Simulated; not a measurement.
The gradient vanishes at this geometry of isotetrasilane (point group C3v).

```xyz
14

Si     0.0014     2.0834    -0.7681
Si     0.0600     0.1941     0.6135
Si     1.8976    -1.1512     0.0701
Si    -1.9278    -1.0252     0.4040
H      1.2570     2.8706    -0.6351
H     -0.1447     1.6604    -2.1872
H     -1.1491     2.9576    -0.4133
H      0.1987     0.6424     2.0311
H      3.1676    -0.3910     0.2219
H      1.7838    -1.6067    -1.3418
H      1.9507    -2.3486     0.9516
H     -1.9072    -2.2194     1.2912
H     -3.1005    -0.1836     0.7648
H     -2.0876    -1.4826    -1.0028
```
Charge 0, spin multiplicity 1.

Task: A frequency calculation with PBE0/def2-TZVP, restricted as run follows. What does it show?

Result: Minimum. Modes (cm⁻¹): 75, 84, 84, 93, 93, 107, 346, 421, 421, 447, 448, 457, 565, 567, 567, 698, 698, 861, 861, 900, 933, 936, 936, 940, 940, 942, 2186, 2211, 2211, 2216, 2222, 2223, 2223, 2225, 2225, 2228.
